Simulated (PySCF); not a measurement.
# How the electrostatic solvation energy scales with the dielectric constant

System: C₂H₇BFNS (SMILES CN(C)B(F)S), singlet, at a GFN2-xTB geometry. Level: HF/6-31G (PySCF). Sums are taken with unrounded values, so a last digit can differ.

IEF-PCM at a fixed geometry gives E(solvent) - E(gas) = -6.46 kcal/mol in water (ε = 78.3553). Other solvents: methanol (ε = 32.613), 2-propanol (ε = 19.264), tetrahydrofuran (ε = 7.4257).

**Question.** Estimate the other solvents by scaling with f(ε) = (ε - 1)/(2ε + 1) (Onsager, for a dipole).

**Answer.** f = 0.4905 for water; each estimate is -6.46 × f(ε)/0.4905.
| solvent | f(ε) | estimate (kcal/mol) | IEF-PCM run (kcal/mol) |
|---|---|---|---|
| methanol | 0.4774 | -6.29 | -6.26 |
| 2-propanol | 0.4621 | -6.09 | -6.04 |
| tetrahydrofuran | 0.4054 | -5.34 | -5.21 |
The scaling leaves out higher multipoles, the cavity's shape and the solute's polarisation. Cavity and dispersion terms are in neither column.
